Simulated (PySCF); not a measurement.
Species: C2H4BBrF2.
Atom-mapped SMILES: `[F:1][B:2]([F:3])[CH2:4][CH2:5][Br:6]` (hydrogens: H7, H8 on C4; H9, H10 on C5)

Structure used (PBE0-D3(BJ)/def2-SVP), in Å, numbered top down from 1:
```xyz
10
C2H4BBrF2 angstrom
F      1.3271   -0.2329   -1.7425
B      1.4143    0.2617   -0.5208
F      2.5918    0.7353   -0.1607
C      0.1927    0.3041    0.4596
C     -1.0309   -0.4354   -0.0288
Br    -2.5189   -0.3072    1.2226
H      0.5213   -0.0775    1.4409
H     -0.0405    1.3699    0.6382
H     -0.8441   -1.5099   -0.1547
H     -1.4054   -0.0368   -0.9803
```

Computed with PySCF 2.14.0, PBE0-D3(BJ)/def2-SVP geometry optimisation, gas phase.

Masses are those of the commonest isotopes; rigid-rotor values at the optimised geometry. The values belong to one conformer with, in the numbering `[F:1][B:2]([F:3])[CH2:4][CH2:5][Br:6]`, F1–B2–C4–C5 8°, B2–C4–C5–Br6 -179°.

(1) What are A, B and C (MHz)?

(2) Classify the top.

(3) Is it planar, by Δ = Ic − Ia − Ib?

(4) Which types of transition are allowed, and where do some lines up to J = 3 fall?

## Answers

(1) Ia = 61.71, Ib = 735.80, Ic = 790.83 u·Å²; 505379 MHz·u·Å²/I gives A = 8190, B = 686.8, C = 639.0 MHz.

(2) A near-prolate asymmetric top. Ray's parameter κ = (2B − A − C)/(A − C) = -0.987; −1 is the prolate and +1 the oblate limit.

(3) Not planar: Δ = Ic − Ia − Ib = -6.68 u·Å². For a rigid frame Δ = −2 Σ m c², so Σ m c² = 3.34 u·Å² lies off the ab plane: 3.18 from hydrogen and 0.16 from heavier atoms. The atom farthest from that plane is 1.05 Å away.

(4) The dipole components are |μa| = 0.52 D, |μb| = 0.02 D, |μc| = 0.02 D. Intensities carry the squares of the components, which stand as 1.00 : 0.00 : 0.00 (a : b : c). Some lines, for components of 0.1 D or more:

```csv
type,branch,"J(Ka,Kc)",MHz,lower level (cm⁻¹)
a,R,"1(0,1) ← 0(0,0)",1326,0.000
a,R,"2(1,2) ← 1(1,1)",2604,0.295
a,R,"2(0,2) ← 1(0,1)",2652,0.044
a,R,"2(1,1) ← 1(1,0)",2700,0.296
a,R,"3(1,3) ← 2(1,2)",3906,0.381
a,R,"3(0,3) ← 2(0,2)",3977,0.133
a,R,"3(2,2) ← 2(2,1)",3978,1.137
a,R,"3(2,1) ← 2(2,0)",3979,1.137
a,R,"3(1,2) ← 2(1,1)",4049,0.386
```

PBE0-D3(BJ)/def2-SVP frequencies: not computed here. No vibrational averaging or centrifugal distortion is included, and the geometry carries the error of its method. Quadrupole hyperfine structure (11B, 79Br) is left out.

Run time: the PBE0-D3(BJ)/def2-SVP geometry optimisation behind this (10 atoms in its input) needed 35 s on one thread of Arm Neoverse V2, with a peak memory of 0.47 GiB. The host was shared with other jobs, which can slow a run.
